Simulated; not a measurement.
The numbers below are computed, except where a source is named.
Species: Bh IV. Configuration: [Xe] 4f14 5d10 5f14 6s1 6p6 6d4 7p1 (not the ground configuration). Code: a radial shooting solver on a logarithmic mesh with Libxc functionals. Model: Dirac Kohn-Sham, PW91, spin-unpolarised, spherical densities, finite nucleus; open shells fill j = l - 1/2 first; Fermi nuclear charge, rms radius 5.97 fm (estimated from 0.836 A^(1/3) + 0.57 fm).

Radial electron density D(r) = 4 pi r^2 rho(r):

```
   r/bohr * D(r) (the largest magnitude, 214, reaches the edge; | marks zero)
 0.002613 |                                 *
  0.00357 |                                        *
 0.004877 |                                             *
 0.006663 |                                               *
 0.009103 |                                            *
  0.01244 |                                        *
  0.01699 |                                        *
  0.02321 |                                               *
  0.03171 |                                                      *
  0.04332 |                                                  *
  0.05918 |                                            *
  0.08085 |                                                    *
   0.1104 |                                                    *
   0.1509 |                                      *
   0.2061 |                                         *
   0.2816 |                                   *
   0.3847 |                 *
   0.5256 |                *
   0.7181 |            *
    0.981 |      *
     1.34 |  *
    1.831 |*
    2.501 *
    3.417 *
    4.668 *
    6.378 *
```

D(r) has 5 maxima, at r = 0.00635, 0.0333, 0.0956, 0.227, 0.526 bohr, and minima at 0.0145, 0.0587, 0.165, 0.451 bohr, inside which lie 2.20, 10.68, 30.27, 63.38 electrons.

Cost: the calculation behind this took 0.33 s on one thread of Intel Xeon Platinum 8259CL. The host was shared, so the time is rough.
